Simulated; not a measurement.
All-electron atom: the mercury ion Hg73+ in [He] 2s2 2p3. All-electron calculation, scalar-relativistic Kohn-Sham, PBEsol, spin-polarised, spherical densities, finite nucleus; open shells are filled with parallel spins first (spin-orbit coupling, left out, can overturn this in heavy ions); Fermi nuclear charge, rms radius 5.4648 fm. Program: a radial shooting solver on a logarithmic mesh with Libxc functionals.

Normalised radial functions P(r) = r R(r), r in bohr:

```
   r/bohr * 1s up, o 1s down, + 3s up (the largest magnitude, 6.87, reaches the edge; | marks zero, & curves that meet)
 0.001071                             | +      &
 0.001188                             | +       &
 0.001319                             | +       &
 0.001475                             | +        &
 0.001637                             | +         &
 0.001816                             |  +         &
 0.002015                             |  +          &
 0.002254                             |  +           &
 0.002501                             |  +            &
 0.002775                             |  +             &
 0.003104                             |   +             &
 0.003444                             |   +              &
 0.003821                             |   +               &
 0.004274                             |   +                &
 0.004743                             |   +                 &
 0.005263                             |   +                  &
 0.005886                             |   +                   &
 0.006531                             |   +                    &
 0.007247                             |   +                     &
 0.008106                             |   +                     &
 0.008995                             |   +                      &
 0.009981                             |   +                      &
  0.01116                             |   +                      &
  0.01239                             |  +                       &
  0.01374                             |  +                      &
  0.01537                             | +                      &
  0.01706                             |+                      &
  0.01893                             +                     &
    0.021                            +|                    &
  0.02349                           + |                  &
  0.02607                          +  |               &
  0.02892                         +   |             &
  0.03235                        +    |           &
   0.0359                       +     |         &
  0.03983                      +      |       &
  0.04455                      +      |     &
  0.04943                      +      |   &
  0.05485                       +     |  &
  0.06135                        +    | &
  0.06808                          +  |&
  0.07554                            +|&
  0.08449                             &+
  0.09375                             &   +
    0.104                             &     +
   0.1164                             &        +
   0.1291                             &         +
   0.1433                             &          +
   0.1602                             &          +
   0.1778                             &          +
   0.1973                             &        +
   0.2189                             &       +
   0.2448                             &     +
   0.2717                             &   +
   0.3015                             &  +
   0.3372                             &+
   0.3741                             &+
   0.4151                             &
   0.4643                             &
   0.5152                             &
```

1s up: eigenvalue -91284 eV, 0 radial nodes, <r> = 0.0166 bohr, 90 % of the charge inside 0.0303 bohr. 1s down: eigenvalue -91222 eV, 0 radial nodes, <r> = 0.0166 bohr, 90 % of the charge inside 0.0303 bohr. 3s up (empty): eigenvalue -9287.2 eV, 2 radial nodes at r = 0.0195, 0.0803 bohr, <r> = 0.161 bohr, 90 % of the charge inside 0.233 bohr.

The calculation behind this took 0.07 s (wall time) on one thread (processor not recorded).
